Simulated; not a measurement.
**A relaxation, step by step**

C$_{3}$H$_{11}$ClSi, singlet, PBE0-D4/def2-TZVP. Settings:

```yaml
hamiltonian: {xc: pbe0, dispersion: d4}
relax: {f_tol: 0.005, max_steps: 200}
```

Start, a step off a saddle point along its unstable mode:

```xyz
16
angstrom
Si -0.2722 0.0325 -0.4366
C -0.6236 0.3021 1.4722
C -0.3171 -1.8195 -0.4345
C 1.4361 0.5536 -1.0155
H -1.4337 0.4925 -1.2394
H -0.5856 1.5395 0.7316
Cl -0.5267 2.8155 0.0160
H -0.7708 1.1095 2.2116
H -1.5192 -0.3113 1.5609
H 0.2585 -0.2443 1.8469
H 0.4669 -2.2252 0.2107
H -1.2875 -2.1723 -0.0809
H -0.1613 -2.1950 -1.4471
H 2.0040 -0.2660 -1.3581
H 1.3726 1.3766 -1.8236
H 1.9598 1.0117 -0.2141
```

```csv
step,energy less the last (meV),largest force component (eV/Å)
1,1397.4,2.086
2,1031.4,1.831
3,706.3,2.004
4,444.1,1.012
5,292.8,0.452
6,218.8,0.488
7,174.3,0.260
8,161.2,0.620
9,144.7,0.207
10,123.4,0.112
11,118.4,0.646
12,100.5,0.494
13,83.9,0.477
14,73.0,0.255
15,72.1,0.659
16,44.7,0.130
17,26.4,0.117
18 (rejected trial),54.0,1.067
19,16.4,0.054
20,9.7,0.157
21,7.9,0.388
22,2.3,0.079
23,0.3,0.011
24,0.2,0.015
25,0.2,0.023
26,0.1,0.021
27,0.0,0.001
```

Step 24, positions (Å) and forces (eV/Å):

| atom | x | y | z | Fx | Fy | Fz |
| --- | --- | --- | --- | --- | --- | --- |
| Si1 | -0.153 | -0.192 | -0.157 | -0.002 | 0.015 | 0.003 |
| C2 | -0.397 | 0.105 | 1.672 | -0.003 | -0.002 | -0.003 |
| C3 | -0.369 | -1.999 | -0.590 | -0.001 | 0.004 | 0.000 |
| C4 | 1.505 | 0.454 | -0.728 | -0.006 | -0.001 | -0.002 |
| H5 | -1.222 | 0.575 | -0.893 | 0.007 | -0.010 | 0.003 |
| H6 | -1.249 | 2.341 | -0.609 | 0.002 | -0.003 | 0.000 |
| Cl7 | -1.108 | 3.584 | -0.291 | 0.001 | 0.000 | -0.001 |
| H8 | -0.308 | 1.167 | 1.912 | -0.001 | -0.001 | -0.001 |
| H9 | -1.383 | -0.234 | 2.000 | -0.001 | 0.000 | 0.003 |
| H10 | 0.355 | -0.436 | 2.254 | 0.001 | 0.001 | 0.000 |
| H11 | 0.390 | -2.607 | -0.089 | 0.000 | -0.001 | 0.000 |
| H12 | -1.351 | -2.364 | -0.280 | 0.000 | -0.001 | -0.001 |
| H13 | -0.272 | -2.161 | -1.666 | 0.001 | -0.001 | 0.000 |
| H14 | 1.649 | 0.285 | -1.798 | 0.002 | 0.003 | -0.004 |
| H15 | 1.592 | 1.528 | -0.541 | 0.001 | 0.000 | 0.002 |
| H16 | 2.319 | -0.046 | -0.196 | 0.000 | -0.003 | 0.000 |

Last step (27):

```xyz
16
angstrom
Si -0.1550 -0.1918 -0.1545
C -0.3981 0.1040 1.6747
C -0.3678 -1.9981 -0.5883
C 1.5011 0.4577 -0.7278
H -1.2260 0.5725 -0.8890
H -1.2384 2.3347 -0.6173
Cl -1.0951 3.5795 -0.3057
H -0.3199 1.1675 1.9134
H -1.3795 -0.2447 2.0054
H 0.3606 -0.4279 2.2556
H 0.3866 -2.6065 -0.0815
H -1.3520 -2.3635 -0.2855
H -0.2633 -2.1612 -1.6636
H 1.6319 0.3149 -1.8032
H 1.5980 1.5251 -0.5148
H 2.3169 -0.0625 -0.2181
```

Hardware: 8 CPU threads of an Intel Xeon, shared host. Wall time 2.6 min; peak host memory 0.77 GiB.
